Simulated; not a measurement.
Results at the PBE0-D4/def2-TZVP geometry: HOMO–LUMO gap (B3LYP/def2-TZVPP) 8.31 eV; HOMO–LUMO gap (PBE/def2-TZVPP) 6.46 eV; LUMO energy (B3LYP/def2-TZVPP) 0.95 eV.

Each molecule was computed in one conformer, which needn't be the lowest.

(1) Which molecule gave them?
A. `C=CCCCCCCCCCC`
B. `COC(=O)c1ccco1`
C. `COC(C)(C)OC`
D. `CC(Br)(Br)Br`

## Answers

(1) C. The others give `C=CCCCCCCCCCC`: 7.10, 5.41, 0.08; `CC(Br)(Br)Br`: 5.73, 4.01, -1.96; `COC(=O)c1ccco1`: 5.47, 3.99, -1.40.

B3LYP here is the variant with VWN-RPA as its local correlation; programs differ in this.

Wall times of runs on species here: PBE0-D4/def2-TZVP vibrational analysis (2 runs), 96 s to 2.6 min each. They ran on one NVIDIA H100 GPU, with 2 threads of AMD EPYC 7R13. Shared hosts and GPUs; development build.
